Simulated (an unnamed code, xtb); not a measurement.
Molecule: CH6Sn (charge 0, singlet). SMILES: [CH3][SnH3]

Atoms: C1, Sn2, H3, H4, H5, H6, H7, H8. Bonds: C1-Sn2, C1-H3, C1-H4, C1-H5, Sn2-H6, Sn2-H7, Sn2-H8.

Optimised bond lengths (Å) and angles (degrees) at several levels: GFN2-xTB with xtb; SVWN5/def2-TZVP with the unnamed code; PBE/def2-TZVP with the unnamed code; r2SCAN/def2-TZVP with the unnamed code; B3LYP-D3(BJ)/def2-TZVP with the unnamed code; PBE0/def2-TZVP with the unnamed code; MP2/def2-TZVP with the unnamed code.

| coordinate | GFN2-xTB | SVWN5/def2-TZVP | PBE/def2-TZVP | r2SCAN/def2-TZVP | B3LYP-D3(BJ)/def2-TZVP | PBE0/def2-TZVP | MP2/def2-TZVP |
|---|---|---|---|---|---|---|---|
| C1-Sn2 | 2.146 | 2.124 | 2.160 | 2.145 | 2.158 | 2.140 | 2.152 |
| C1-H3 | 1.084 | 1.098 | 1.097 | 1.090 | 1.089 | 1.090 | 1.090 |
| Sn2-H6 | 1.658 | 1.710 | 1.723 | 1.709 | 1.714 | 1.710 | 1.714 |
| Sn2-C1-H3 | 110.5 | 109.9 | 109.8 | 109.9 | 109.8 | 110.0 | 110.2 |
| H3-C1-H4 | 108.4 | 109.1 | 109.2 | 109.0 | 109.1 | 109.0 | 108.7 |
